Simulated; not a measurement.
Species: Zn2+. Configuration: [Ar] 3d10. Method: scalar-relativistic Kohn-Sham, revPBE, spin-polarised, spherical densities, finite nucleus; Fermi nuclear charge, rms radius 3.9283 fm; computed with a radial shooting solver on a logarithmic mesh with Libxc functionals.

Local quantities along the radius. ELF = 1/(1 + alpha^2) is the electron localisation function; alpha = (tau - tau_W)/tau_unif compares the Pauli kinetic energy density with that of the uniform gas (summed over spins). tau is taken from the large components.

```
   r/bohr * ELF (the largest magnitude, 1, reaches the edge; | marks zero)
  0.00189 |                                                      *
 0.002403 |                                                      *
 0.003055 |                                                      *
 0.003914 |                                                      *
 0.004976 |                                                      *
 0.006326 |                                                      *
 0.008042 |                                                      *
  0.01022 |                                                      *
   0.0131 |                                                      *
  0.01665 |                                                      *
  0.02117 |                                                      *
  0.02691 |                                                     *
  0.03421 |                                                   *
  0.04384 |                                             *
  0.05574 |                             *
  0.07085 |                *
  0.09007 |                 *
   0.1145 |                             *
   0.1467 |                                         *
   0.1865 |                                           *
   0.2371 |                                  *
   0.3015 |              *
   0.3832 |             *
   0.4872 |                               *
   0.6243 |                                         *
   0.7936 |                                        *
    1.009 |                                *
    1.283 |                  *
     1.63 |       *
    2.089 |  *
    2.656 |*
    3.377 *
```

On this mesh the ELF has minima near r = 0.080, 0.34 bohr, which separate the shells, and maxima near 0.19 (0.80), 0.70 (0.77).

The run behind this took 0.13 s of wall time on one thread of Arm Neoverse V2. The host was shared with other jobs.
